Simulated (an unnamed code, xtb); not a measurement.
# Ranking isomers of CH6Ge2S

3 gas-phase structures of CH6Ge2S, from a drawn sample of its isomers (lower ones may exist). Each was relaxed with GFN2-xTB:

A. `[CH3][Ge](=[S])[GeH3]`, a singlet
B. a singlet given by its coordinates
C. `[CH2]1[GeH2][S][GeH2]1`, a singlet

B (Å):

```yaml
atoms:
  - { symbol: C, position_ang: [0.3687, 1.0537, -0.9641] }
  - { symbol: Ge, position_ang: [-0.5287, 0.1527, 2.9513] }
  - { symbol: Ge, position_ang: [-0.1329, -0.7924, -0.4886] }
  - { symbol: S, position_ang: [-1.5567, -0.7999, 1.2298] }
  - { symbol: H, position_ang: [1.0706, -1.6450, -0.1508] }
  - { symbol: H, position_ang: [-0.8988, -1.4864, -1.5922] }
  - { symbol: H, position_ang: [0.9390, 0.3306, 2.1855] }
  - { symbol: H, position_ang: [-0.5022, 1.5983, -1.3193] }
  - { symbol: H, position_ang: [0.7659, 1.5665, -0.0906] }
  - { symbol: H, position_ang: [1.1244, 1.0558, -1.7436] }
```

Close contacts (Å): C1–Ge3 1.97, Ge2–S4 2.22, Ge3–S4 2.23, C1–H8 1.09, C1–H9 1.09, C1–H10 1.09, Ge2–H7 1.67, Ge3–H5 1.51, Ge3–H6 1.51.

Which do you expect lowest at r2SCAN-D4/def2-SVP, and how would the others follow?

Calculated order at r2SCAN-D4/def2-SVP: C (0.0), B (7.5), A (11.8) kcal/mol.

Energies above the lowest of each column, in kcal/mol; the last columns are at B3LYP-D3(BJ)/def2-SVP geometries (a dash: not run or not comparable):

```tsv
structure	GFN2-xTB	HF/STO-3G	r2SCAN-D4/def2-SVP	B3LYP-D3(BJ)/def2-SVP	CCSD(T)/def2-SVP + ΔMP2/def2-TZVPP
C	22.0	0.0	0.0	0.0	0.0
B	0.0	43.2	7.5	0.9	8.5
A	19.4	40.7	11.8	8.5	–
```

CCSD(T)/def2-SVP + ΔMP2/def2-TZVPP puts C lowest of those it was run on; GFN2-xTB picks B. Frequencies (GFN2-xTB) were run for B, C alone. ΔMP2 is the change of the MP2 energy from the smaller to the larger basis.

Programs: unnamed code, xtb 6.7.1.

Wall times with 10 atoms in the input: unnamed code (13 runs), 1.3 s to 5 min each. They ran on 2 threads of AMD EPYC (Zen 3). The times give a sense of scale. The hosts were shared with other jobs. The unnamed code was a development build.
